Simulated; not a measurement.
Reaction (formal exchange of groups at a Ga–C bond): `[CH3][GaH][CH3]` + `[CH3][GeH2][C]#N` → `[CH3][GaH][GeH2][C]#N` + `CC`

Program: an electronic-structure code. Geometries: PBE0-D4/def2-TZVP. ΔE: electronic, gas phase. CCSD(T)/CBS is the MP2 limit (def2-TZVPP, def2-QZVPP) plus CCSD(T) − MP2 in def2-TZVPP, frozen cores. This one scheme is used for every species. Functionals use def2-TZVPP. B3LYP here is the variant with VWN-RPA as its local correlation; programs differ in this. For Ga, Ge outer-core shells are correlated without core-valence functions, which leaves a few kJ/mol of doubt a bond. Scalar relativity is left out up to krypton. Each species was taken in one conformer, which may not be the lowest.

`[CH3][GaH][CH3]`:

```xyz
10

C     1.536   -0.250    0.743
Ga   -0.123    0.695    0.254
C    -1.459   -0.182   -0.901
H     1.335   -0.901    1.601
H     2.337    0.433    1.029
H     1.885   -0.892   -0.069
H    -0.384    2.158    0.788
H    -1.173   -0.038   -1.948
H    -2.459    0.236   -0.773
H    -1.496   -1.259   -0.724
```

`[CH3][GeH2][C]#N`:

```xyz
9

C    -1.291   -0.219   -0.095
Ge    0.624   -0.480    0.086
C     1.457    1.262    0.038
N     1.928    2.313    0.006
H    -1.662    0.399    0.723
H    -1.799   -1.183   -0.070
H    -1.512    0.275   -1.041
H     1.234   -1.269   -1.078
H     1.021   -1.098    1.431
```

`[CH3][GaH][GeH2][C]#N`:

Cartesian coordinates in Å:
```
C 1.354 1.343 0.649
Ga 1.190 -0.352 -0.318
Ge -1.048 -1.314 -0.671
C -2.314 -0.125 0.181
N -2.992 0.640 0.716
H 0.397 1.683 1.043
H 1.751 2.108 -0.025
H 2.067 1.239 1.471
H 2.416 -1.145 -0.900
H -1.519 -1.396 -2.132
H -1.301 -2.681 -0.015
```

`CC`:

```xyz
8

C     0.283    0.648    0.278
C    -0.283   -0.648   -0.278
H    -0.473    1.206    0.836
H     1.119    0.460    0.956
H     0.648    1.298   -0.520
H     0.473   -1.206   -0.836
H    -1.119   -0.459   -0.956
H    -0.647   -1.298    0.520
```

```json
{"level": "PBE-D4", "ΔE (kcal/mol)": "-6.8", "difference from CCSD(T)/CBS": "-3.0"}
{"level": "r2SCAN-D4", "ΔE (kcal/mol)": "-5.2", "difference from CCSD(T)/CBS": "-1.4"}
{"level": "PBE0-D4", "ΔE (kcal/mol)": "-6.4", "difference from CCSD(T)/CBS": "-2.6"}
{"level": "B3LYP-D4", "ΔE (kcal/mol)": "-6.4", "difference from CCSD(T)/CBS": "-2.6"}
{"level": "ωB97X-V", "ΔE (kcal/mol)": "-4.5", "difference from CCSD(T)/CBS": "-0.7"}
{"level": "ωB97M-V", "ΔE (kcal/mol)": "-4.3", "difference from CCSD(T)/CBS": "-0.5"}
{"level": "r2SCAN", "ΔE (kcal/mol)": "-5.1", "difference from CCSD(T)/CBS": "-1.3"}
{"level": "PBE0", "ΔE (kcal/mol)": "-6.1", "difference from CCSD(T)/CBS": "-2.3"}
{"level": "B3LYP", "ΔE (kcal/mol)": "-6.0", "difference from CCSD(T)/CBS": "-2.2"}
{"level": "HF/def2-TZVPP", "ΔE (kcal/mol)": "-5.2", "difference from CCSD(T)/CBS": "-1.4"}
{"level": "MP2/def2-TZVPP", "ΔE (kcal/mol)": "-2.5", "difference from CCSD(T)/CBS": "1.3"}
{"level": "SCS-MP2/def2-TZVPP", "ΔE (kcal/mol)": "-3.1", "difference from CCSD(T)/CBS": "0.7"}
{"level": "CCSD(T)/def2-TZVPP", "ΔE (kcal/mol)": "-3.7", "difference from CCSD(T)/CBS": "0.1"}
{"level": "MP2/def2-QZVPP", "ΔE (kcal/mol)": "-2.6", "difference from CCSD(T)/CBS": "1.2"}
{"level": "SCS-MP2/def2-QZVPP", "ΔE (kcal/mol)": "-3.0", "difference from CCSD(T)/CBS": "0.8"}
{"level": "CCSD/CBS(def2)", "ΔE (kcal/mol)": "-4.0", "difference from CCSD(T)/CBS": "-0.2"}
{"level": "CCSD(T)/CBS", "ΔE (kcal/mol)": "-3.8", "difference from CCSD(T)/CBS": "0"}
```

Largest T1 diagnostic among the species: 0.013.

In def2-TZVPP, CCSD(T) changes the Hartree–Fock value by +1.5 kcal/mol (the triples alone add +0.2 kcal/mol) and MP2 changes it by +2.7 kcal/mol.

CCSD(T)/CBS has its own doubt, a few kJ/mol and more with outer-core shells, so smaller differences from it don't rank the levels.

Wall-clock times of runs on species here (8 to 11 atoms): PBE0-D4/def2-TZVPP single point (4 runs), 0.65 to 4.7 s each on 2 threads, plus one NVIDIA H100 GPU for one of the runs; r2SCAN-D4/def2-TZVPP single point (4 runs), 1.1 to 6 s each on 2 threads, plus one NVIDIA H100 GPU for one of the runs; wB97X-V/def2-TZVPP single point (4 runs), 2.2 to 13 s each on 2 threads, plus one NVIDIA H100 GPU for one of the runs; MP2/def2-QZVPP single point (3 runs), 6.5 to 48 s each on 2 threads, plus one NVIDIA H100 GPU for one of the runs; PBE0-D4/def2-TZVP relaxation (4 runs), 2.7 to 46 s each on 2 threads, plus one NVIDIA H100 GPU for one of the runs; CCSD(T)/def2-QZVPP single point, 4.8 min on 2 threads. The processor was AMD EPYC 7R13 (where recorded). Some hosts and some GPUs were shared with other jobs. The program was a development build.
